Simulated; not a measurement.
Initial-state core-level shifts of the thorium ion Th+ when its valence configuration changes from [Rn] 6d1 7s2. All-electron calculation, scalar-relativistic Kohn-Sham, PBEsol, spin-unpolarised, spherical densities, finite nucleus; Fermi nuclear charge, rms radius 5.7848 fm. Program: a radial shooting solver on a logarithmic mesh with Libxc functionals. Shifts are changes of the shell-averaged eigenvalues in eV (positive: less bound); the change of the density at the nucleus, which sets a Mossbauer isomer shift, is in e/bohr^3, on a base of 5.72e+06.

valence              3d      4d      5s      6s  density at nucleus
5f0.5 6d1 7s1.5  +3.246  +3.207  +3.158  +2.149              -144.7
5f1 6d1 7s1      +6.185  +6.120  +6.042  +4.170              -271.9
6d2 7s1          +1.534  +1.514  +1.498  +1.430              -190.8
6d1 7s1 7p1      -1.316  -1.316  -1.309  -1.276              -165.3
7s2 7p1          -2.958  -2.933  -2.902  -2.759               +43.2
6d1 7s1.5 7p0.5  -0.664  -0.664  -0.661  -0.644               -81.5
6d2 7p1          +0.228  +0.208  +0.195  +0.150              -353.7
6d1 7p2          -2.583  -2.583  -2.570  -2.500              -339.2
5f1 7s2          +4.851  +4.800  +4.729  +2.860               -99.9

Time and hardware: 10 timed runs behind this took 0.22 to 0.25 s of wall time each (median 0.23 s), on one thread of Arm Neoverse N1. The hosts were shared with other jobs.
